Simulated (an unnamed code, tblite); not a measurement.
Removing an electron: Au(CO)(CN) (AuC2NO). Total charge 0; singlet. Geometry: PBE-D4/def2-SVP. The unnamed code, gas phase; energy differences of separate SCF runs; the oxidised species was run as a doublet alone.

```xyz
5

Au    0.015   -0.019   -0.003
C     1.194   -1.533   -0.290
O     1.889   -2.427   -0.459
C    -1.191    1.530    0.289
N    -1.907    2.449    0.463
```

In the def2 sets Au takes a core potential; there is no spin–orbit coupling. The xTB rows come from tblite.

**Question.** Estimate orbital energies and vertical ionisation energies at: GFN1-xTB; GFN2-xTB; PBE-D4/def2-TZVP; r2SCAN-D4/def2-TZVP; PBE0-D4/def2-TZVP.

**Answer.** 
```
              level  −HOMO (eV)  vertical IE (eV)  −LUMO (eV)  HOMO–LUMO gap (eV)
           GFN1-xTB       11.48             15.12        9.40                2.08
           GFN2-xTB       10.22             14.24        9.28                0.93
   PBE-D4/def2-TZVP        7.77             10.91        3.95                3.81
r2SCAN-D4/def2-TZVP        7.99             11.04        3.81                4.18
  PBE0-D4/def2-TZVP        8.92             11.14        3.05                5.87
```

Relaxing the oxidised species (PBE-D4/def2-SVP) changes its energy by -0.07 eV at PBE-D4/def2-TZVP, so the adiabatic ionisation energy to this nearest minimum is 10.83 eV. At PBE0-D4/def2-TZVP it is 11.02 eV.   Raw xTB energy differences between charge states are shifted by several eV; the methods need an empirical correction for them.

Wall times with 5 atoms in the input: PBE-D4/def2-TZVP single point in the unnamed code (3 runs), 0.9 to 5.5 s each on 4 threads; PBE0-D4/def2-TZVP single point in the unnamed code (2 runs), 1.6 to 6.5 s each on 4 threads; r2SCAN-D4/def2-TZVP single point in the unnamed code (2 runs), 1.8 to 22 s each on 4 threads. They ran on AMD EPYC 7B13. The times give a sense of scale, and aren't a controlled comparison. The hosts were shared, and the unnamed code was a development build.
